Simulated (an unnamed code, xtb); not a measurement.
System: MoH5 (charge 0, doublet). The spin state was set by rule; other spins were not relaxed. SMILES: [MoH5]

Atoms: Mo1, H2, H3, H4, H5, H6. Bonds: Mo1-H2, Mo1-H3, Mo1-H4, Mo1-H5, Mo1-H6.

Optimised bond lengths (Å) and angles (degrees) at several levels: GFN1-xTB with xtb; GFN2-xTB with xtb; HF/def2-TZVP with the unnamed code; SVWN5/def2-TZVP with the unnamed code; PBE0/def2-TZVP with the unnamed code.

```
coordinate  GFN1-xTB  GFN2-xTB  HF/def2-TZVP  SVWN5/def2-TZVP  PBE0/def2-TZVP
----------  --------  --------  ------------  ---------------  --------------
Mo1-H2         1.687     1.757         1.721            1.702           1.700
Mo1-H3         1.688     1.661         1.655            1.651           1.644
Mo1-H4         1.689     1.662         1.694            1.677           1.674
H2-Mo1-H3      101.5     116.9         114.4            112.7           113.4
H2-Mo1-H4      101.4     104.6         114.9            117.1           116.7
H3-Mo1-H4       87.7      81.7          74.3             67.7            69.2
H3-Mo1-H5       87.8      73.9          52.7             57.4            57.0
H3-Mo1-H6      157.1     137.9         118.2            116.0           116.8
```
